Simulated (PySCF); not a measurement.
The aim was a calculation of C₂H₈BeGe (SMILES C[CH2][Be][GeH3]), singlet, at a GFN2-xTB geometry (such geometries of metal compounds can be far from the true shape) with TPSS/6-31G run with PySCF.

The PySCF input:
```python
from pyscf import gto, scf, dft

mol = gto.Mole()
mol.atom = '''
    Be    0.455341   -0.645835   -0.106269
    C     1.381933   -1.846558   -0.933987
    C     1.411338   -1.579404   -2.455216
    H     1.018098   -2.873737   -0.813051
    H     2.429333   -1.920296   -0.618428
    H     1.858802   -0.612837   -2.678181
    H     0.408500   -1.588065   -2.877637
    H     1.995627   -2.343062   -2.970085
    Ge   -0.716555    0.883074    0.848504
    H    -0.928957    0.807174    2.336416
    H    -0.279209    2.321971    0.779774
    H    -2.153430    1.089585    0.449361
'''
mol.basis = '6-31g'
mol.charge = 0
mol.spin = 0
mol.verbose = 4
mol.build()

mf = dft.RKS(mol)
mf.xc = ',tpss'
mf.kernel()
```

What the program printed (banner, timings and long lists left out):

```
cycle= 29 E= -1865.92933455222  delta_E= 74.5  |g|= 5.67  |ddm|= 24.1
  HOMO = -0.510408320165826  LUMO = -0.416064889819688  gap/eV = 2.56722
cycle= 30 E= -1792.32940347258  delta_E= 73.6  |g|= 12.9  |ddm|= 54.7
  HOMO = -0.492980911913329  LUMO = -0.39364691255635  gap/eV = 2.70302
cycle= 31 E= -1793.17644079169  delta_E= -0.847  |g|= 12.9  |ddm|= 1.69
  HOMO = -0.469745357526373  LUMO = -0.368814850829803  gap/eV = 2.74646
cycle= 32 E= -1794.26950785853  delta_E= -1.09  |g|= 12.9  |ddm|= 1.67
  HOMO = -0.452802583419016  LUMO = -0.356704158672436  gap/eV = 2.61497
cycle= 33 E= -1794.84994358386  delta_E= -0.58  |g|= 12.8  |ddm|= 3.27
  HOMO = -0.523994541236481  LUMO = -0.504003885611903  gap/eV = 0.54397
cycle= 34 E= -1730.79022493743  delta_E= 64.1  |g|= 17.9  |ddm|= 38.2
  HOMO = -0.64944010011953  LUMO = -0.538668225502541  gap/eV = 3.01426
cycle= 35 E= -1788.38157903287  delta_E= -57.6  |g|= 12.8  |ddm|= 29.1
  HOMO = -0.479645350146423  LUMO = -0.409894468089983  gap/eV = 1.89802
cycle= 36 E= -1938.92226770108  delta_E= -151  |g|= 12.3  |ddm|= 50.9
  HOMO = -0.494808963832122  LUMO = -0.422853059376514  gap/eV = 1.95802
cycle= 37 E= -1938.6481846032  delta_E= 0.274  |g|= 12.3  |ddm|= 0.74
  HOMO = -2.99642774020786  LUMO = -2.70702620438039  gap/eV = 7.87502
cycle= 38 E= -1864.87541837837  delta_E= 73.8  |g|= 6.07  |ddm|= 24.8
  HOMO = -0.503053353821428  LUMO = -0.42021647177223  gap/eV = 2.25411
cycle= 39 E= -1790.98423693699  delta_E= 73.9  |g|= 12.4  |ddm|= 56.5
  HOMO = -0.615332915713524  LUMO = -0.535947173018381  gap/eV = 2.16020
cycle= 40 E= -1790.85998853376  delta_E= 0.124  |g|= 12.7  |ddm|=   13
  HOMO = -0.634740419727917  LUMO = -0.450421562150364  gap/eV = 5.01557
cycle= 41 E= -1726.03525922  delta_E= 64.8  |g|=   11  |ddm|= 41.4
  HOMO = -0.51540890103531  LUMO = -0.445475707535371  gap/eV = 1.90298
cycle= 42 E= -1792.50570929197  delta_E= -66.5  |g|= 12.2  |ddm|= 42.3
  HOMO = -0.495375686493877  LUMO = -0.430701354999257  gap/eV = 1.75988
cycle= 43 E= -1792.67851145041  delta_E= -0.173  |g|= 12.2  |ddm|=  3.4
  HOMO = -0.557259021565899  LUMO = -0.483795223199783  gap/eV = 1.99905
cycle= 44 E= -1790.24088011754  delta_E= 2.44  |g|= 12.2  |ddm|= 6.91
  HOMO = -0.433617117964923  LUMO = -0.370534732796439  gap/eV = 1.71656
cycle= 45 E= -1794.71889242248  delta_E= -4.48  |g|= 12.2  |ddm|= 10.6
  HOMO = -0.522598284494335  LUMO = -0.452782496751275  gap/eV = 1.89978
cycle= 46 E= -1791.41652957009  delta_E=  3.3  |g|= 11.9  |ddm|= 7.42
  HOMO = -3.0780942588503  LUMO = -3.0490604005239  gap/eV = 0.79005
cycle= 47 E= -1851.711727623  delta_E= -60.3  |g|= 8.53  |ddm|= 56.4
  HOMO = -0.164519868205678  LUMO = -0.0999330631492503  gap/eV = 1.75750
cycle= 48 E= -2063.48814251593  delta_E= -212  |g|= 8.19  |ddm|= 18.9
  HOMO = 0.140452157551428  LUMO = 0.17295032154445  gap/eV = 0.88432
cycle= 49 E= -2076.82739056351  delta_E= -13.3  |g|= 3.73  |ddm|=   19
  HOMO = -0.046195478530092  LUMO = -0.0218988802895903  gap/eV = 0.66114
cycle= 50 E= -2062.31862786494  delta_E= 14.5  |g|= 5.39  |ddm|= 20.1
SCF not converged.
SCF energy = -2062.31862786494
```

What went wrong, and how is it mended?

A comma was put ahead of the name, which keeps the correlation part alone. The run doesn't converge: `SCF not converged.`. Mend: 'tpss'.
```diff
 mf = dft.RKS(mol)
-mf.xc = ',tpss'
+mf.xc = 'tpss'
 mf.kernel()
```
The mended run converges to -2172.36507 Eh.
